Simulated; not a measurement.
Reactions of C2H9OPSi, SMILES `CC[SiH](O)P`.

Gas-phase electronic energies from the program, PBE0-D4/def2-TZVP geometries. CBS: MP2 limit from def2 TZ/QZ plus the TZ coupled-cluster correction, frozen cores. This one scheme is used for every species. DFT in def2-TZVPP. B3LYP here is the variant with VWN-RPA as its local correlation; programs differ in this. def2 core potentials past Kr. For As, Ge, In, Se outer-core shells are correlated without core-valence functions, which leaves a few kJ/mol of doubt a bond. Scalar relativity is left out up to krypton. One conformer a species, not always the lowest.

```
                                                               reaction  r2SCAN-D4 (eV)  CCSD/CBS(def2) (eV)  B3LYP-D4 (eV)  CCSD(T)/CBS(def2) (eV)
                              `CC[SiH](O)P` + H₂O → `CC[SiH](O)O` + PH₃           -0.99                -1.02          -1.01                   -0.97
                   `CC[SiH](O)P` + `O[AsH2]` → `PO[AsH2]` + `CC[SiH2]O`            0.46                 0.36           0.34                    0.39
`CC[SiH](O)P` + `O[SiH2][O][GeH3]` → `CO[SiH2][O][GeH3]` + `C[SiH](O)P`            0.42                 0.46           0.39                    0.48
                                 `CC[SiH](O)P` + H₂ → `CC[SiH2]P` + H₂O            0.77                 0.68           0.74                    0.71
                        `CC[SiH](O)P` + SiH₄ → `CC[SiH](O)[SiH3]` + PH₃            0.28                 0.27           0.26                    0.29
                              `CC[SiH](O)P` + H₂S → `O[SiH](P)S` + `CC`           -0.84                -0.78          -0.80                   -0.78
                              `CC[SiH](O)P` + CH₄ → `C[SiH](O)P` + `CC`           -0.06                -0.07          -0.05                   -0.05
                   `CC[SiH](O)P` + `SC=[Se]` → `PSC=[Se]` + `CC[SiH2]O`            0.18                 0.16           0.14                    0.16
          `CC[SiH](O)P` + `[CH3][InH2]` → `C[SiH](O)P` + `C[CH2][InH2]`            0.01                 0.00           0.02                    0.00
        `CC[SiH](O)P` + `F[SiH2][SeH]` → `CC[SiH](O)F` + `P[SiH2][SeH]`           -0.29                -0.30          -0.28                   -0.29
```

Largest T1 diagnostic: 0.017, for `SC=[Se]`.

Wall-clock times of runs on species here (2 to 15 atoms): PBE0-D4/def2-TZVPP single point (25 runs), 0.05 to 8.5 s each on 2 to 4 threads, plus one NVIDIA H100 GPU for 2 of the runs; r2SCAN-D4/def2-TZVPP single point (25 runs), 0.2 to 9.5 s each on 2 to 4 threads, plus one NVIDIA H100 GPU for 2 of the runs; PBE0-D4/def2-TZVP relaxation (25 runs), 0.15 to 64 s each on 2 to 4 threads, plus one NVIDIA H100 GPU for 2 of the runs; PBE0-D4/def2-TZVP vibrational analysis (21 runs), 0.15 s to 3.3 min each on 2 to 4 threads. They ran on various AMD EPYC, Arm Neoverse and Intel Xeon processors (where recorded). Some hosts and some GPUs were shared, so the times are rough. The program was a development build.
